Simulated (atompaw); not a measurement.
**Be: PAW (atompaw) pseudisation with LDA (PW92), scalar-relativistic reference atom.**

```json
{
 "Element": "Be",
 "Generator": "atompaw 4.2.0.5",
 "Type": "PAW",
 "Functional": "LDA (PW92)",
 "Relativity": "scalar-relativistic",
 "Frozen core": "[He]",
 "Valence charge": "2",
 "Reference configuration": "2s2 2p0",
 "Partial waves": "2s (bound): rc 1.60 bohr; 2s channel at 0.93 Ry: rc 1.60 bohr; 2p (bound, empty): rc 3.00 bohr; 2p channel at 0.2 Ry: rc 3.00 bohr",
 "Local potential": "ultrasoft scheme with l = 2 at -0.5 Ry, radius 2.60 bohr",
 "Core correction": "smooth core density matched at 2.05 bohr",
 "Augmentation charge": "sinc compensation charge, radius 2.80 bohr; PAW radius 3.00 bohr; waves and projectors: custom rrkj vanderbiltortho"
}
```

All-electron outer shells of the reference configuration (LDA (PW92), scalar-relativistic, ld1.x):

| shell | level (eV) | outermost node (bohr) | outermost maximum (bohr) |
| --- | --- | --- | --- |
| 1s | -104.95 | – | 0.27 |
| 2s | -5.60 | 0.60 | 2.04 |
| 2p | -2.10 | – | 2.28 |

**Question.** Estimate the cutoffs (Ry, on a coarse ladder) from which the occupation-weighted sum of valence levels, in a spherical-Bessel basis at the reference potential, stays within 10 and 1 mRy of its value at 400 Ry.

**Answer.** 8 Ry and 15 Ry.

**Question.** What does a ghost test show?

**Answer.** No extra level below or beside the all-electron valence levels (s, p, d, f tested).

**Question.** Is the overlap operator S = 1 + Σ q|β⟩⟨β| positive definite (Bessel basis up to 400 Ry)?

**Answer.** Yes: its lowest eigenvalue is 0.70 (s channel).

The atompaw run behind this took 0.7 s of wall time on one thread (processor not recorded).
